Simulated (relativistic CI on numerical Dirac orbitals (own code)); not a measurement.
## Crystal-field levels of Es²⁺, 5f11

Calculated by Dirac-Coulomb-Breit CI, orbitals from a KLI potential per configuration, model QED (radiative potential, 1s self-energy scaled to tabulated hydrogen-like ionisation energies), one configuration in a parametric crystal field, unscaled Slater integrals (own radial code). With so little scaling, terms lie 10 to 35 % too far apart, which can change the order of excited levels.

Field parameters in Wybourne normalisation; cubic f-shell fields have B⁴₄ = √(5/14) B⁴₀ and B⁶₄ = −√(7/2) B⁶₀. The field is a parameter set, without covalency.

S and J are read from ⟨S²⟩ = S(S + 1) and ⟨J²⟩ = J(J + 1) of each level; they are not fictitious spins.

Oh, B40 = -2300, B60 = 190 cm⁻¹, the lowest 16 levels:

| E (cm⁻¹) | Degeneracy | Irrep | S | J |
| --- | --- | --- | --- | --- |
| 0.0 | 2 | Γ6 | 1.44 | 7.50 |
| 44.4 | 4 | Γ8 | 1.44 | 7.50 |
| 173 | 2 | Γ7 | 1.44 | 7.50 |
| 385 | 4 | Γ8 | 1.44 | 7.50 |
| 464 | 4 | Γ8 | 1.44 | 7.50 |
| 10491 | 2 | Γ6 | 1.06 | 4.70 |
| 10635 | 4 | Γ8 | 1.04 | 4.62 |
| 10734 | 4 | Γ8 | 1.43 | 6.27 |
| 10749 | 4 | Γ8 | 1.07 | 4.77 |
| 10759 | 2 | Γ7 | 1.47 | 6.46 |
| 10919 | 2 | Γ7 | 1.47 | 6.47 |
| 11011 | 4 | Γ8 | 1.45 | 6.40 |
| 11112 | 2 | Γ6 | 1.44 | 6.33 |
| 11698 | 2 | Γ6 | 1.07 | 5.51 |
| 11763 | 4 | Γ8 | 1.07 | 5.52 |
| 11945 | 4 | Γ8 | 1.08 | 5.52 |

Principal g values of the ground doublet: 5.95, 5.95, 5.95.

Oh, B40 = 2860, B60 = 370 cm⁻¹, the lowest 16 levels:

```tsv
E (cm⁻¹)	Degeneracy	Irrep	S	J
0.0	4	Γ8	1.44	7.50
43.0	2	Γ7	1.44	7.50
116	4	Γ8	1.44	7.50
522	2	Γ6	1.44	7.50
587	4	Γ8	1.44	7.50
10497	4	Γ8	1.08	4.79
10649	2	Γ6	1.22	5.40
10658	4	Γ8	1.31	5.76
10712	2	Γ7	1.45	6.42
10764	2	Γ6	1.30	5.76
10781	4	Γ8	1.19	5.34
11112	2	Γ7	1.48	6.50
11170	4	Γ8	1.42	6.26
11769	4	Γ8	1.09	5.57
11837	2	Γ7	1.10	5.59
11924	4	Γ8	1.07	5.51
```

Oh, B40 = -2340, B60 = 870 cm⁻¹, the lowest 10 levels:

```
E (cm⁻¹)  Degeneracy  Irrep     S     J
     0.0           2     Γ7  1.44  7.50
     115           4     Γ8  1.44  7.50
     123           2     Γ6  1.44  7.50
     705           4     Γ8  1.44  7.50
     797           4     Γ8  1.44  7.50
   10396           2     Γ6  1.08  4.83
   10662           4     Γ8  1.31  5.77
   10787           2     Γ7  1.46  6.42
   10806           4     Γ8  1.08  4.84
   11073           4     Γ8  1.23  5.47
```

Principal g values of the ground doublet: 6.78, 6.78, 6.78.

Oh, B40 = 2470, B60 = 790 cm⁻¹, the lowest 10 levels:

```
E (cm⁻¹)  Degeneracy  Irrep     S     J
     0.0           2     Γ7  1.44  7.50
     158           4     Γ8  1.44  7.50
     316           4     Γ8  1.44  7.50
     619           2     Γ6  1.44  7.50
     865           4     Γ8  1.44  7.49
   10593           4     Γ8  1.10  4.89
   10716           2     Γ6  1.06  4.76
   10840           4     Γ8  1.40  6.15
   10863           2     Γ7  1.47  6.45
   10906           4     Γ8  1.14  5.12
```

Principal g values of the ground doublet: 6.77, 6.77, 6.77.

D3h, B20 = 420, B40 = -1330, B60 = -740, B66 = -400 cm⁻¹, the lowest 16 levels:

| E (cm⁻¹) | Degeneracy | S | J |
| --- | --- | --- | --- |
| 0.0 | 2 | 1.44 | 7.50 |
| 19.9 | 2 | 1.44 | 7.50 |
| 64.8 | 2 | 1.44 | 7.50 |
| 108 | 2 | 1.44 | 7.50 |
| 160 | 2 | 1.44 | 7.50 |
| 225 | 2 | 1.44 | 7.50 |
| 344 | 2 | 1.44 | 7.50 |
| 393 | 2 | 1.44 | 7.50 |
| 10479 | 2 | 1.02 | 4.54 |
| 10528 | 2 | 1.06 | 4.72 |
| 10570 | 2 | 1.15 | 5.07 |
| 10579 | 2 | 1.02 | 4.54 |
| 10608 | 2 | 1.14 | 5.05 |
| 10762 | 2 | 1.48 | 6.49 |
| 10783 | 2 | 1.48 | 6.50 |
| 10783 | 2 | 1.45 | 6.38 |

Principal g values of the ground doublet: 0.34, 8.77, 8.77.

The next free-ion level lies 10428 cm⁻¹ above the lowest; the field splits the ground level into components whose J stays near 15/2 as long as their spread is small against that gap.

Levels of this model without a field, named by their leading LS term: 4I°_15/2 0, 2G°_9/2 10428, 4I°_13/2 10661, 2H°_11/2 11576, 4S°_3/2 16103, 4I°_9/2 18705, 4I°_11/2 21305, 4F°_7/2 22733 cm⁻¹.
